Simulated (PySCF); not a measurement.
C3H10BNO2Si2.
Atom-mapped SMILES: `[SiH3:1][N:2]([SiH3:3])[B@H-:4]1[O:5][CH:6]=[CH:7][CH:8]=[O+:9]1`

Probes without a nucleus sit at each ring's centroid and 1 Å off its mean plane on both sides; NICS is minus the shielding there, NICSzz its component along the normal. Level: GIAO PBE0/pcSseg-1 (PySCF, non-relativistic, gas phase) on the PBE0-D3(BJ)/def2-SVP geometry, one conformer.

Ring bond lengths (Å), with Mayer bond orders in brackets: B4–O5 1.537 (0.66), O5–C6 1.271 (1.40), C6–C7 1.392 (1.38), C7–C8 1.393 (1.37), C8–O9 1.270 (1.40), O9–B4 1.542 (0.66).

Problem. What do the NICS probes read (ppm)?

Solution. 
| ring | type | NICS(0) | NICS(1), two faces | NICS(1)zz, two faces | rms pucker (Å) | centre to ring atoms, mean (Å) |
| --- | --- | --- | --- | --- | --- | --- |
| B4–O5–C6–C7–C8–O9 | 6-membered ring with B and 2 O; formal bonds 2 double, 4 single | 1.5 | -1.8 / -1.8 | -1.6 / -1.0 | 0.11 | 1.39 |

Problem. What can be read from them?

Solution. 
- B4–O5–C6–C7–C8–O9: mean NICS(1)zz -1.3 ppm, near zero. B4 has four or more neighbours, and the NICS criterion for π rings isn't applied.

Problem. Give the inner angles of the rings and the Hirshfeld charges of the ring atoms.

Solution. 
- B4–O5–C6–C7–C8–O9: B4 105.9° (+0.126 e), O5 121.5° (-0.105 e), C6 123.6° (+0.126 e), C7 116.6° (-0.105 e), C8 123.5° (+0.126 e), O9 121.5° (-0.106 e); sum 712.5° against 720° for a flat convex ring.

Problem. How do the values depend on the level or the medium?

Solution. 
| level | NICS(0), B4–O5–C6–C7–C8–O9 | mean NICS(1)zz, B4–O5–C6–C7–C8–O9 |
| --- | --- | --- |
| PBE0/pcSseg-1, gas | 1.5 | -1.3 |
| mPW1PW91/pcSseg-1, gas | 1.4 | -1.4 |

The geometry is the same throughout.

On an Intel Xeon at 2.50 GHz with one thread, no GPU, shared host with 64 logical CPUs at a one-minute load of 63, this took 2.0 min of wall time and 1.0 GiB of memory at its peak. This is the whole shielding run at PBE0/pcSseg-1, SCF included.

The values belong to the conformer `[SiH3:1][N:2]([SiH3:3])[B@H-:4]1[O:5][CH:6]=[CH:7][CH:8]=[O+:9]1`: Si1–N2–B4–O5 -57°.
